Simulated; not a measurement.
A set of 12 reactions (ligand exchange), with CCSD(T)/CBS values in kJ/mol:

```tsv
reaction	ΔE
`BO[SiH2]B` + `CC(N)O` → `BNC(C)O` + `B[SiH2]O`	-12.1
`CC#[C][SnH3]` + `FCS` → `FC[S][SnH3]` + `C#CC`	-41.1
`CC[SiH2][SnH3]` + `C#CN` → `C#C[NH][SnH3]` + `CC[SiH3]`	22.3
`NC([SiH3])S` + `CO[SiH](O)F` → `CO[SiH](F)O[SiH3]` + `NCS`	-108.2
`[F][AlH][NH][SiH3]` + `FCS` → `FC[S][AlH][F]` + `N[SiH3]`	-20.4
`CB[SiH](O)S` + `O=C(O)O` → `CBOC(=O)O` + `O[SiH2]S`	-146.7
`CC[SiH2][SnH3]` + `CCN` → `CC[NH][SnH3]` + `CC[SiH3]`	37.8
`NC([SiH3])[SiH2]Cl` + `OCF` → `FCO[SiH3]` + `NC[SiH2]Cl`	-88.1
`[F][Al]([F])[O]CC(F)(F)F` + `O[SiH3]` → `[F][Al]([F])[O][SiH3]` + `OCC(F)(F)F`	-11.8
`[SiH3][O][Mg][O][SiH3]` + `O[Si]F` → `F[Si]O[SiH3]` + `[OH][Mg][O][SiH3]`	27.2
`OC[CH2][GeH3]` + `C=CN[SiH2]Cl` → `C=C[N]([GeH3])[SiH2]Cl` + `CCO`	-28.4
`B[SiH2]OC` + `C=CS` → `BSC=C` + `CO[SiH3]`	-133.5
```

Calculated with an electronic-structure code (gas phase, PBE0-D4/def2-TZVP geometries, no zero-point term in ΔE). CCSD(T)/CBS adds triple-zeta CCSD(T) − MP2 to the extrapolated MP2 energy (def2 sets, frozen cores). This one scheme is used for every species. DFT in def2-TZVPP. B3LYP here is the variant with VWN-RPA as its local correlation; programs differ in this. Elements past krypton have def2 core potentials. For Ge, Mg, Sn outer-core shells are correlated without core-valence functions, which leaves a few kJ/mol of doubt a bond. Scalar relativity is left out up to krypton. One conformer a species, not always the lowest. Close contacts that the SMILES don't draw, and that count in the energies: Al···F 1.96 Å in `FC[S][AlH][F]`; S···B 2.13 Å in `CB[SiH](O)S`; F···Al 2.03 Å in `[F][Al]([F])[O]CC(F)(F)F`.

Problem. Give the mean, mean absolute and largest difference (level minus CCSD(T)/CBS, kJ/mol) for: PBE-D4, r2SCAN-D4, PBE0-D4, B3LYP-D4, ωB97X-V, ωB97M-V, PBE, r2SCAN, HF/def2-TZVPP, MP2/def2-TZVPP, CCSD/def2-TZVPP, HF/def2-QZVPP, HF/CBS(def2), CCSD/CBS(def2). (An estimate is asked.)

Solution. The program gave:
| level | mean | mean absolute | largest |
| --- | --- | --- | --- |
| PBE-D4 | 7.6 | 9.9 | 36.1 |
| r2SCAN-D4 | 2.2 | 3.9 | 13.9 |
| PBE0-D4 | 5.5 | 7.0 | 22.8 |
| B3LYP-D4 | -0.6 | 2.5 | 8.2 |
| ωB97X-V | 0.4 | 2.0 | -5.0 |
| ωB97M-V | 0.7 | 1.8 | -5.2 |
| PBE | 7.1 | 8.6 | 30.3 |
| r2SCAN | 2.1 | 3.5 | 12.6 |
| HF/def2-TZVPP | -10.3 | 18.1 | -66.0 |
| MP2/def2-TZVPP | -1.3 | 4.2 | -10.1 |
| CCSD/def2-TZVPP | -0.7 | 4.5 | 11.1 |
| HF/def2-QZVPP | -11.0 | 18.9 | -68.2 |
| HF/CBS(def2) | -11.1 | 19.0 | -68.6 |
| CCSD/CBS(def2) | -1.0 | 2.9 | -10.1 |

The largest T1 diagnostic in the set is 0.015, for `O[Si]F` (customary mark 0.02).

CCSD(T)/CBS is a level of theory with its own doubt, and the functionals carry their triple-zeta basis error, so these figures describe this set and don't rank the functionals.

Wall-clock times of runs on species here (4 to 14 atoms): PBE-D4/def2-TZVPP single point (45 runs), 0.6 to 14 s each on 2 to 4 threads, plus one NVIDIA H100 GPU for 4 of the runs; B3LYP-D4/def2-TZVPP single point (45 runs), 0.75 to 19 s each on 2 to 4 threads, plus one NVIDIA H100 GPU for 4 of the runs; wB97X-V/def2-TZVPP single point (45 runs), 1.6 to 14 s each on 2 to 4 threads, plus one NVIDIA H100 GPU for 4 of the runs; MP2/def2-QZVPP single point (39 runs), 3.3 to 38 s each on 2 to 4 threads, plus one NVIDIA H100 GPU for 4 of the runs; CCSD(T)/def2-QZVPP single point (5 runs), 5 s to 5.6 min each on 2 to 4 threads, plus one NVIDIA H100 GPU for 2 of the runs; PBE0-D4/def2-TZVP vibrational analysis (33 runs), 15 s to 3.5 min each on 2 to 4 threads. They ran on various AMD EPYC, Arm Neoverse and Intel Xeon processors (where recorded). Some hosts and some GPUs were shared with other jobs. The program was a development build.
